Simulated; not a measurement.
Po37+, configuration [Kr] 4d10 4f1 (the NIST ground configuration).

All-electron calculation, non-relativistic Kohn-Sham, LDA (Slater exchange, Perdew-Wang correlation), spin-unpolarised, spherical densities, point nucleus; relativity is left out, which matters for an element this heavy. Program: a radial shooting solver on a logarithmic mesh with Libxc functionals.

Energy parts (eV):
part                       energy
total                  -541386.93
kinetic                 541267.93
electron-nucleus      -1213016.78
Hartree                 138685.90
exchange-correlation     -8323.98

Orbitals (lengths in bohr, moments of r in powers of bohr; r(90%) holds 90 % of the orbital's charge):
1s: occ. 2; eigenvalue (eV) -84509.84; r(90%) 0.0320; <1/r> 83.40
2s: occ. 2; eigenvalue (eV) -15572.33; r(90%) 0.116; <1/r> 19.69
2p: occ. 6; eigenvalue (eV) -15066.82; r(90%) 0.103; <1/r> 19.73
3s: occ. 2; eigenvalue (eV) -4874.032; r(90%) 0.274; <1/r> 7.739
3p: occ. 6; eigenvalue (eV) -4635.635; r(90%) 0.266; <1/r> 7.696
3d: occ. 10; eigenvalue (eV) -4190.921; r(90%) 0.240; <1/r> 7.620
4s: occ. 2; eigenvalue (eV) -2084.556; r(90%) 0.542; <1/r> 3.718
4p: occ. 6; eigenvalue (eV) -1977.534; r(90%) 0.544; <1/r> 3.661
4d: occ. 10; eigenvalue (eV) -1783.052; r(90%) 0.541; <1/r> 3.549
4f: occ. 1; eigenvalue (eV) -1534.820; r(90%) 0.513; <1/r> 3.366

The highest occupied level is 4f at -1534.8 eV. Summed over all electrons, <r^2> = 3.653 bohr^2, which gives a Langevin (diamagnetic) susceptibility term of -2.89 x 10^-6 cm^3/mol. Virial ratio -V/T = 2.00022. The electron density at the nucleus is 4.258e+05 e/bohr^3. The density falls to 0.001 e/bohr^3 at r = 1.05 bohr. For comparison, the ionisation energy in NIST's Atomic Spectra Database is 1570 eV (theoretical). In exact Kohn-Sham theory the highest level is minus the ionisation energy; the functional's error, spin-orbit coupling or QED terms that a run lacks, the filling of open shells and the uncertainty of a tabulated value can all part the two.

Beside tabulated values, note that spin-unpolarised runs miss the spin-polarisation part of the exchange energy of open shells.

Timing: the calculation behind this needed 0.08 s on one thread (processor not recorded).
